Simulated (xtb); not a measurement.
C₂H₇N₂, charge -1, singlet, at a GFN2-xTB geometry (a state made from the parent by changing its charge).

The xtb input:
```
$ xtb mol.xyz --gfn 0 --chrg -1 --etemp 10000 --json

# file mol.xyz
11

N      1.87706998    -0.29781670    -0.49973457
C      0.76430072    -0.21739280     0.29107002
C     -0.62677015     0.08824068    -0.41634135
N     -1.73482218     0.15988190     0.54308119
H      1.99330244     0.60852455    -0.99256899
H      0.75706169     0.61078428     1.16190834
H      0.63207592    -1.17262956     0.83095064
H     -0.84864804    -0.70791377    -1.13450634
H     -0.50843994     1.02901081    -0.98222097
H     -1.36936062     0.61281646     1.38175520
H     -2.47690952     0.75986370     0.18288362
```

What does this run give for the partial charges in atom order, HOMO-LUMO gap, total energy (a free energy at this electronic temperature)?


```yaml
partial_charges_in_atom_order: N1 -1.14, C2 0.34, C3 0.18, N4 -1.23, H5 0.33, H6 -0.06, H7 0.01, H8 0.02, H9 -0.04, H10 0.31, H11 0.30
HOMO-LUMO gap: 6.36 eV
total energy (a free energy at this electronic temperature): -15.4463 Eh
```
